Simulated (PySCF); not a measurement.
# Md⁸⁹⁺ (mendelevium, charge +89): Hartree-Fock from Schrödinger to Dirac-Coulomb

Occupied: 1s1/2, 2s1/2, 2p1/2, 2p3/2, 3s1/2. Hartree-Fock calculated with PySCF 2.14 in an even-tempered Gaussian basis (19 s from 18 bohr⁻², ratio 2.3; 17 p from 22 bohr⁻², ratio 2.3), Gaussian nucleus throughout. NR is non-relativistic, sf-X2C the spin-free one-electron X2C Hamiltonian, X2C adds the bare one-electron spin-orbit term, X2C-SNSO screens it by Boettger's factors, DC is four-component Dirac-Coulomb, and the Gaunt term is added at first order (total energies over the DC spinors, levels after relaxing the spinors in that mean field). QED terms are absent. Levels marked empty are virtual spinors of this ion; the basis has s and p functions only, so 3d, which can lie below the n = 4 levels, is absent.

```json
{"Hamiltonian": "NR", "E (hartree)": "-20487.3941", "E − E(DC) (hartree)": "3350.5179", "CPU seconds": "0.68"}
{"Hamiltonian": "sf-X2C", "E (hartree)": "-23689.3422", "E − E(DC) (hartree)": "148.5698", "CPU seconds": "0.51"}
{"Hamiltonian": "X2C", "E (hartree)": "-23823.1730", "E − E(DC) (hartree)": "14.7390", "CPU seconds": "0.52"}
{"Hamiltonian": "X2C-SNSO", "E (hartree)": "-23816.9306", "E − E(DC) (hartree)": "20.9814", "CPU seconds": "0.5"}
{"Hamiltonian": "DC", "E (hartree)": "-23837.9120", "E − E(DC) (hartree)": "0.0000", "CPU seconds": "26"}
{"Hamiltonian": "DC+Gaunt", "E (hartree)": "-23794.9710", "E − E(DC) (hartree)": "42.9410", "CPU seconds": "57"}
```

```csv
level (eV),NR,sf-X2C,X2C,X2C-SNSO,DC,DC+Gaunt
1s1/2,-131777.6,-156153.5,-156039.8,-156045.2,-156331.5,-155636.5
2s1/2,-30437.1,-37712.0,-37683.1,-37684.4,-37736.1,-37649.3
2p1/2,-29883.3,-32080.3,-36983.8,-36845.1,-36900.0,-36752.8
2p3/2,-29883.3,-32080.3,-30511.5,-30539.7,-30568.3,-30484.9
3s1/2,-12943.5,-15261.0,-15255.7,-15256.0,-15268.7,-15245.0
3p1/2 (empty),-12614.2,-13515.0,-14843.0,-14806.5,-14821.3,-14783.6
3p3/2 (empty),-12614.2,-13515.0,-13073.9,-13081.8,-13088.3,-13066.4
4s1/2 (empty),-7058.6,-8034.7,-8032.6,-8032.7,-8037.5,-8028.6
```

```tsv
interval (eV)	sf-X2C	X2C	X2C-SNSO	DC	DC+Gaunt
2p3/2 − 2p1/2	1.237e-11	6472	6305	6332	6268
3p3/2 − 3p1/2	1.284e-09	1769	1725	1733	1717
```

Weight of the small component: 1s1/2 0.159, 2s1/2 0.0390, 2p1/2 0.0391, 2p3/2 0.0320, 3s1/2 0.0154, 3p1/2 0.0152, 3p3/2 0.0133, 4s1/2 0.00798.

Koopmans' value for the highest occupied level at DC+Gaunt: 15245.0 eV, against an ionisation energy of 15200 ± 300 eV (theoretical estimate listed by NIST; NIST Atomic Spectra Database, ionization energies); the former lacks relaxation, correlation, QED and recoil.

The whole ladder took 92 s of wall time on 1 thread of Intel(R) Xeon(R) Platinum 8488C (shared host), launched as `OMP_NUM_THREADS=1 python relrun2.py TASK.json OUT` (a driver that calls PySCF for each Hamiltonian).

Dirac-Coulomb iterations, started from the X2C spinors:

```
with_ssss True, with_gaunt False, with_breit False
light speed = 137.03599967994
init E= -23502.7753099195
cycle= 1 E= -23837.9003332656  delta_E= -335  |g|= 9.57  |ddm|= 0.334
cycle= 2 E= -23837.9120010701  delta_E= -0.0117  |g|= 0.117  |ddm|= 0.0164
cycle= 3 E= -23837.9120079483  delta_E= -6.88e-06  |g|= 0.00242  |ddm|= 0.000582
cycle= 4 E= -23837.9120079517  delta_E= -3.39e-09  |g|= 1.61e-05  |ddm|= 1.07e-05
```
